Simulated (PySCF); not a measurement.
## Si2GeH7NOF2

The system: Si2GeH7NOF2, a molecule drawn to mimic a surface site (built as: Si site whose three back bonds go to GeH3, F, F; end group OSiH2NH2); neutral, singlet. The structure, one conformer, was relaxed in the gas phase by PBE0-D3(BJ)/def2-SVP. No frequency run checks that it is a minimum.

SMILES: N[SiH2]O[Si](F)(F)[GeH3]

```tsv
atom	x (Å)	y (Å)	z (Å)
Si1	0.461	-1.572	0.541
Ge2	2.063	-0.087	-0.353
F3	0.881	-1.977	2.046
F4	0.469	-2.945	-0.306
O5	-1.056	-0.988	0.563
Si6	-1.976	0.383	0.271
N7	-1.114	1.632	-0.528
H8	2.102	1.208	0.476
H9	3.459	-0.733	-0.326
H10	1.709	0.263	-1.808
H11	-2.416	0.904	1.591
H12	-3.102	-0.057	-0.592
H13	-0.555	2.319	-0.036
H14	-0.932	1.634	-1.524
```

Shieldings: GIAO PBE0/pcSseg-1. Shifts are against computed references at the same level: H TMS (σ 31.27 ppm), Si TMS (σ 352.0 ppm). Core levels by delta-SCF with SCAN, pcX-2 on the ionised atom and pcseg-1 elsewhere, spin-free X2C (2p3/2 is the spin-free 2p value less a third of a first-order spin-orbit splitting); from the vacuum level, for chosen atoms.

(1) Give the NMR and core-level values of the distinct atoms.

(2) Which of Si1, Si6 holds its core electrons tightest, and by how much against the loosest?

(3) By CAM-B3LYP/def2-SVPD (TDDFT singlets, Tamm-Dancoff triplets, ionisation by delta-SCF), where does absorption start, and what does vertical ionisation take?

Answers

(1) 
```json
{"atoms": "Si1", "bonded to": "2 F + 1 Ge + 1 O", "σ (ppm)": "395.6", "δ (ppm)": "-43.6", "core level (eV)": "2p3/2 108.93"}
{"atoms": "Ge2", "bonded to": "1 Si + 3 H", "σ (ppm)": "1685.7", "δ (ppm)": "-", "core level (eV)": "-"}
{"atoms": "F3", "bonded to": "1 Si", "σ (ppm)": "291.1", "δ (ppm)": "-", "core level (eV)": "1s 692.43"}
{"atoms": "F4", "bonded to": "1 Si", "σ (ppm)": "291.7", "δ (ppm)": "-", "core level (eV)": "1s 692.45"}
{"atoms": "O5", "bonded to": "2 Si", "σ (ppm)": "199.9", "δ (ppm)": "-", "core level (eV)": "1s 538.18"}
{"atoms": "Si6", "bonded to": "1 N + 1 O + 2 H", "σ (ppm)": "391.1", "δ (ppm)": "-39.1", "core level (eV)": "2p3/2 107.95"}
{"atoms": "N7", "bonded to": "1 Si + 2 H", "σ (ppm)": "225.2", "δ (ppm)": "-", "core level (eV)": "-"}
{"atoms": "H8 H9 H10", "bonded to": "1 Ge", "σ (ppm)": "27.88", "δ (ppm)": "3.38", "core level (eV)": "-"}
{"atoms": "H11", "bonded to": "1 Si", "σ (ppm)": "26.46", "δ (ppm)": "4.81", "core level (eV)": "-"}
{"atoms": "H12", "bonded to": "1 Si", "σ (ppm)": "26.45", "δ (ppm)": "4.82", "core level (eV)": "-"}
{"atoms": "H13", "bonded to": "1 N", "σ (ppm)": "29.94", "δ (ppm)": "1.33", "core level (eV)": "-"}
{"atoms": "H14", "bonded to": "1 N", "σ (ppm)": "29.97", "δ (ppm)": "1.30", "core level (eV)": "-"}
```

Values are those of this one static structure, with the three H of a rotating XH3 group averaged; atoms that internal rotation interchanges would show their mean in an NMR spectrum.

(2) Si1 (bonded to 2 F + 1 Ge + 1 O), by 0.98 eV over Si6 (bonded to 1 N + 1 O + 2 H).

(3) The lowest singlet lies at 6.83 eV (f 0.068), the strongest of the first 6 at 7.74 eV (f 0.131), the lowest triplet at 6.42 eV; vertical ionisation takes 10.91 eV.

Shieldings and excitations lack spin-orbit coupling, which matters at and next to atoms heavier than Zn.

Run times: 3 timed runs behind this (inputs of 14 atoms) needed 45 s to 7.3 min of wall time each, on one thread of Arm Neoverse V1. For example: PBE0/pcSseg-1 NMR shielding, 45 s; TDDFT CAM-B3LYP/def2-SVPD, 7.3 min. The times give a sense of scale, and aren't a controlled comparison. The hosts were shared with other jobs, which can slow a run.
